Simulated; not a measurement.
Question: Species: Og I. Configuration: [Rn] 5f14 6d10 7s1.75 7p6 7d0.25 (fractional occupations, a model configuration). Calculated with a radial shooting solver on a logarithmic mesh with Libxc functionals: scalar-relativistic Kohn-Sham, PW91, spin-polarised, spherical densities, point nucleus; open shells are filled with parallel spins first (spin-orbit coupling, left out, can overturn this in heavy ions). Some entries of the table are withheld. Estimate them.

orbital,occ.,eigenvalue (eV),<r> (bohr),r(max) (bohr)
1s up,1,-226080.7,0.008641,0.004349
1s down,1,-226080.7,0.008641,0.004349
2s up,1,-47425.99,0.03654,0.03019
2s down,1,-47425.98,0.03654,0.03019
2p up,3,-33525.07,0.03877,0.02961
2p down,3,-33525.07,0.03877,0.02961
3s up,1,-12872.65,0.09658,0.08896
3s down,1,-12872.64,0.09658,0.08896
3p up,3,-9205.279,0.1093,0.1006
3p down,3,-9205.274,0.1093,0.1006
3d up,5,-7338.815,0.1015,0.08395
3d down,5,-7338.810,0.1015,0.08395
4s up,1,-3793.296,0.2063,0.1982
4s down,1,-3793.289,0.2063,0.1982
4p up,3,-2615.324,0.2386,0.2291
4p down,3,-2615.315,0.2386,0.2291
4d up,5,-1907.323,0.2470,0.2325
4d down,5,-1907.315,0.2470,0.2325
4f up,7,-1280.394,0.2331,0.1949
4f down,7,-1280.385,0.2331,0.1949
5s up,1,-1053.039,0.4035,0.3929
5s down,1,-1053.029,0.4035,0.3929
5p up,3,-656.9896,0.4782,0.4620
5p down,3,-656.9772,0.4782,0.4620
5d up,5,-393.4567,0.5354,0.5064
5d down,5,-393.4406,0.5354,0.5064
6s up,1,-228.7414,0.7953,0.7603
6s down,1,-228.7177,0.7952,0.7603
5f up,7,-156.7325,0.6114,0.5456
5f down,7,-156.7135,0.6114,0.5456
6p up,3,-113.9557,1.000,0.9353
6p down,3,-113.9109,1.000,0.9352
6d up,5,-38.1101,1.299,(1)
6d down,5,-38.0026,1.298,(2)
7s up,1,-30.6552,1.764,(3)
7s down,0.75,-30.4881,1.765,(4)
7p up,3,-8.7068,2.643,2.244
7p down,3,-8.6132,2.649,2.249
7d up,0.25,-0.2995,16.75,16.35

Answer: 
(1) 6d up r(max) (bohr): 1.148
(2) 6d down r(max) (bohr): 1.147
(3) 7s up r(max) (bohr): 1.596
(4) 7s down r(max) (bohr): 1.596

Cost: the calculation behind this took 1.5 s (wall time) on one thread (processor not recorded).
